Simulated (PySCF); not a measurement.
Isomers of C3H5N. Isolated molecules, 0 K electronic values unless said otherwise. One relaxed conformer stands for each flexible species; it need not be the lowest. Strings in code marks are SMILES. All members: neutral, multiplicity 1. Level: PBE-D3(BJ)/def2-TZVP // B3LYP-D3(BJ)/def2-TZVP (PySCF). Delta-SCF ions had no search for a lower state.  The removal energy is E(N − 1 electrons) − E(N electrons) at the parent's geometry; ε(HOMO) is measured against the vacuum level.

```json
[
 {"species": "`C=C=CN` (C–C–N–H torsion 16°)", "−ε(HOMO) (eV)": "4.84", "vertical ionisation energy (Delta-SCF) (eV)": "8.10"},
 {"species": "`C1=CNC1`", "−ε(HOMO) (eV)": "5.01", "vertical ionisation energy (Delta-SCF) (eV)": "withheld"},
 {"species": "`CC=C=N`", "−ε(HOMO) (eV)": "5.32", "vertical ionisation energy (Delta-SCF) (eV)": "8.66"},
 {"species": "`N=C1CC1`", "−ε(HOMO) (eV)": "5.68", "vertical ionisation energy (Delta-SCF) (eV)": "9.23"},
 {"species": "`C#CCN` (C–C–N–H torsion 58°)", "−ε(HOMO) (eV)": "5.79", "vertical ionisation energy (Delta-SCF) (eV)": "9.30"},
 {"species": "`C=CN=C` (C–C–N–C torsion 180°)", "−ε(HOMO) (eV)": "6.10", "vertical ionisation energy (Delta-SCF) (eV)": "9.49"},
 {"species": "`[H]/N=C\\C=C` (C–C–C–N torsion 180°)", "−ε(HOMO) (eV)": "6.17", "vertical ionisation energy (Delta-SCF) (eV)": "9.76"},
 {"species": "`CCC#N`", "−ε(HOMO) (eV)": "7.96", "vertical ionisation energy (Delta-SCF) (eV)": "11.50"}
]
```

### Question
Fit vertical ionisation energy (Delta-SCF) = a + b·x to the 7 complete rows by least squares, with x = −ε(HOMO) in eV. Give a, b and the rms residual, and predict the withheld value.

### Answer
Means of the 7 rows: x̄ = 5.98, ȳ = 9.4343 eV. Σ(x − x̄)² = 5.8322 and Σ(x − x̄)(y − ȳ) = 6.2776, so b = 1.076 and a = ȳ − b·x̄ = 3.000 eV. The rms residual is 0.092 eV. At x = 5.01 the line gives 8.39 eV. The run for `C1=CNC1` gave 8.48 eV, so the line is off by 0.09 eV, within twice the rms residual.

Codes: PySCF.
